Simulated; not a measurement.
Results of a calculation; reference values are marked as such.
Kinetic energies: the exact non-interacting value of the Kohn-Sham orbitals and orbital-free approximations, in hartree. Species: P [Ne] 3s2 3p3; As3+ [Ar] 3d10 4s2; Kr [Kr]; Rn [Rn]; Hf70+ [He]. Level of theory: non-relativistic Kohn-Sham, exchange-only B88, spin-polarised, spherical densities, point nucleus (a radial shooting solver on a logarithmic mesh with Libxc functionals). Every spin shell is full or empty, so the densities are truly spherical. Functionals are evaluated on that one density, not self-consistently.

[
 {"functional": "exact", "P": "340.711", "As3+": "2232.37", "Kr": "2752.10", "Rn": "21866.8", "Hf70+": "5138.73"},
 {"functional": "Thomas-Fermi", "P": "315.57", "As3+": "2096.1", "Kr": "2590.4", "Rn": "20884", "Hf70+": "4714.0"},
 {"functional": "von Weizsacker", "P": "210.90", "As3+": "1067.8", "Kr": "1275.2", "Rn": "7553.1", "Hf70+": "5138.7"},
 {"functional": "TF + vW", "P": "526.47", "As3+": "3163.9", "Kr": "3865.7", "Rn": "28437", "Hf70+": "9852.8"},
 {"functional": "TF + vW/9", "P": "339.00", "As3+": "2214.8", "Kr": "2732.1", "Rn": "21723", "Hf70+": "5285.0"},
 {"functional": "TF + vW/5", "P": "357.75", "As3+": "2309.7", "Kr": "2845.5", "Rn": "22395", "Hf70+": "5741.8"},
 {"functional": "LC94", "P": "341.33", "As3+": "2231.7", "Kr": "2753.1", "Rn": "21875", "Hf70+": "5258.5"},
 {"functional": "APBEK", "P": "341.78", "As3+": "2233.6", "Kr": "2755.2", "Rn": "21880", "Hf70+": "5250.3"},
 {"functional": "revAPBEK", "P": "343.05", "As3+": "2238.7", "Kr": "2761.1", "Rn": "21909", "Hf70+": "5296.2"},
 {"functional": "Perdew 92", "P": "339.05", "As3+": "2215.0", "Kr": "2732.4", "Rn": "21725", "Hf70+": "5286.1"},
 {"functional": "DePristo-Kress", "P": "340.93", "As3+": "2229.5", "Kr": "2750.0", "Rn": "21826", "Hf70+": "5295.5"},
 {"functional": "Ernzerhof", "P": "341.21", "As3+": "2222.9", "Kr": "2741.5", "Rn": "21767", "Hf70+": "5488.8"}
]

Run times: 5 timed runs behind this needed 0.1 to 0.42 s of wall time each (median 0.26 s), on one thread (processor not recorded).
